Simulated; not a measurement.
Kinetic energies: the exact non-interacting value of the Kohn-Sham orbitals and orbital-free approximations, as 100 (|E| - |E exact|)/|E exact|, negative where the magnitude is too small. Species: Mo+ [Kr] 4d5; In2+ [Kr] 4d10 5s1. Calculated with a radial shooting solver on a logarithmic mesh with Libxc functionals: non-relativistic Kohn-Sham, r2SCAN, spin-polarised, spherical densities, point nucleus; meta-GGA in the generalised Kohn-Sham scheme. Every spin shell is full or empty, so the densities are truly spherical. Functionals are evaluated on that one density, not self-consistently.

functional,Mo+,In2+
exact (hartree),3975.50,5739.51
Thomas-Fermi,-5.56,-5.31
von Weizsacker,-55.93,-58.14
TF + vW,+38.51,+36.55
TF + vW/9,-0.66,-0.66
LC94,+0.09,+0.09
revAPBEK,+0.35,+0.32
Perdew 92,-0.66,-0.65
Thakkar,-0.49,-0.54
Pearson,-0.96,-0.91
LKT,+20.58,+19.38
PG1,+16.22,+15.24

Of two timed runs behind this, the shorter needed 0.2 s of wall time and the longer 0.22 s, on one thread (processor not recorded).
